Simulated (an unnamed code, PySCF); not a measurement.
Constitutional and geometric isomers with formula CH4N2Si. Gas-phase values, no solvent. One relaxed conformer stands for each flexible species; it need not be the lowest. Strings in code marks are SMILES. Quantity: electronic energy of isomers of CH4N2Si relative to `N#C[SiH2]N` (C–Si–N–H torsion 74°). Level 1: PBE-D3(BJ)/def2-TZVP // B3LYP-D3(BJ)/def2-TZVP (PySCF). Level 2: frozen-core CCSD(T)/cc-pVTZ // B3LYP-D3(BJ)/def2-TZVP (unnamed code).

```csv
case,level 1 (kcal/mol),level 2 (kcal/mol)
`N=C=N[SiH3]`,8.1,19.8
`N#CN[SiH3]`,17.2,21.2
`[H]/N=[SiH]/N=C` (C–N–Si–N torsion 59°),32.8,42.6
`N=C=[SiH]N` (C–Si–N–H torsion 91°),40.4,53.2
`[H]/N=C\N=[SiH2]` (N–C–N–Si torsion 87°),41.0,withheld
`[H]/N=C\[SiH]=N\[H]` (N–C–Si–N torsion 0°),43.2,52.8
```

Q: Fit level 2 = a + b·x to the 5 complete rows by least squares, with x = level 1 in kcal/mol. Give a, b and the rms residual, and predict the withheld value.

A: Means of the 5 rows: x̄ = 28.34, ȳ = 37.92 kcal/mol. Σ(x − x̄)² = 919.91 and Σ(x − x̄)(y − ȳ) = 979.28, so b = 1.065 and a = ȳ − b·x̄ = 7.74 kcal/mol. The rms residual is 2.91 kcal/mol. At x = 41 the line gives 51.4 kcal/mol. The run for `[H]/N=C\N=[SiH2]` (N–C–N–Si torsion 87°) gave 53.1 kcal/mol, so the line is off by 1.7 kcal/mol, within twice the rms residual.

Codes: unnamed code, PySCF.
